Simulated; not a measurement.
def2 core potentials replace the inner electrons of Sn.

Z-matrix (Å, degrees):
```
Si
H 1 1.5132
Si 1 2.3546 2 108.52
H 3 1.5127 1 107.46 2 -61.47
Si 3 2.3518 4 110.36 1 -120.74
H 5 1.5090 3 110.19 4 -60.88
H 5 1.5094 6 108.12 3 -120.73
Si 1 2.3546 2 108.52 3 123.45
H 8 1.5127 1 107.46 2 61.47
Si 8 2.3518 9 110.36 1 120.74
H 10 1.5090 8 110.19 9 60.88
H 10 1.5094 11 108.12 8 120.73
Sn 5 2.5916 6 110.51 7 -119.83
H 13 1.7364 5 110.34 6 61.16
Si 13 2.5933 14 109.56 5 121.10
H 15 1.5094 13 109.43 14 -59.03
H 15 1.5094 16 107.92 13 -118.99
Si 15 2.3495 16 110.30 17 -120.55
H 18 1.5125 15 110.70 16 59.56
Sn 18 2.5904 19 109.44 15 122.55
H 20 1.7377 18 110.86 19 -62.55
Sn 18 2.5904 19 109.44 15 -122.55
H 22 1.7377 18 110.86 19 62.55
Si 22 2.5938 23 110.54 8 -120.53
H 24 1.5091 22 109.17 23 56.60
H 24 1.5095 25 107.98 22 119.01
Si 24 2.3539 25 109.14 26 119.92
H 27 1.5130 24 108.88 25 -57.51
Si 27 2.3539 28 108.88 24 121.15
H 29 1.5091 27 109.14 28 57.51
H 29 1.5095 30 107.98 27 119.92
Sn 1 2.5941 2 109.36 3 -118.28
H 32 1.7337 1 110.27 2 -59.60
H 32 1.7337 33 108.02 27 119.36
```
Charge 0, multiplicity 1.

Problem. Give the total energy, dipole moment and vertical ionisation energy (Delta-SCF) at the level PBE0-D3(BJ)/def2-SVP // PBE-D3(BJ)/def2-SVP run with an electronic-structure code.

Solution. 
```
Property                                       Result
--------------------------------------  -------------
total energy                            -3762.2879 Ha
dipole moment                                  0.15 D
vertical ionisation energy (Delta-SCF)        8.23 eV
```
